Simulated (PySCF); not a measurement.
# Computed properties of WOF4, SMILES [O]=[W]([F])([F])([F])[F], multiplicity 1

WOF4, SMILES [O]=[W]([F])([F])([F])[F], multiplicity 1. Coordinates come from a r2SCAN-D4/def2-SVP optimisation. The multiplicity is an assumed one; other spin states were not compared. The isomer is the one that the SMILES or the coordinates give; other isomers of the formula were not compared. The def2 effective core potentials stand for the cores of W; spin–orbit coupling is left out. Other conformers were not sampled. All values are computed for the isolated molecule unless a solvent is named; none is compared with measurement here.

**Structure.** The optimised structure has C3v symmetry. All 12 harmonic modes at r2SCAN-D4/def2-SVP (PySCF) are real, so it is a local minimum: a trigonal bipyramid with O2 and F3 on the axis. The known gas-phase molecule is instead a square pyramid (C4v) with O at the apex, which was not computed here; all values given here belong to the trigonal bipyramid. With heavy atoms numbered as in [W:1](=[O:2])([F:3])([F:4])([F:5])[F:6], the shortest bond between them is W1–O2 at 1.713 Å and the longest W1–F3 at 1.927 Å.

**Vibrations.** The strongest infrared lines (harmonic, unscaled, degenerate partners summed) lie at 737 cm⁻¹ (264 km/mol, F 86 %, W 14 %), 1024 cm⁻¹ (146 km/mol, O 92 %), 639 cm⁻¹ (108 km/mol, F 93 %). The softest mode is at 64 cm⁻¹ and the zero-point energy is 7.7 kcal/mol.

**Electronic structure.** ωB97X/def2-TZVP (PySCF) places the frontier levels at -13.41 and -1.26 eV, a gap of 12.15 eV, and gives a dipole moment of 0.59 D and a mean polarisability of 40.6 bohr³.

**Excitations.** TDA-PBE0/def2-SVPD (PySCF) has S1 at 5.41 eV (229 nm, f = 0.004, weak); the most intense of the 10 singlets computed lies at 6.21 eV (f = 0.01). Strengths of degenerate partners are summed. T1 (TDA) is at 4.58 eV, 0.83 eV under S1. No vertical singlet excitation falls in the visible range (under 3.1 eV).
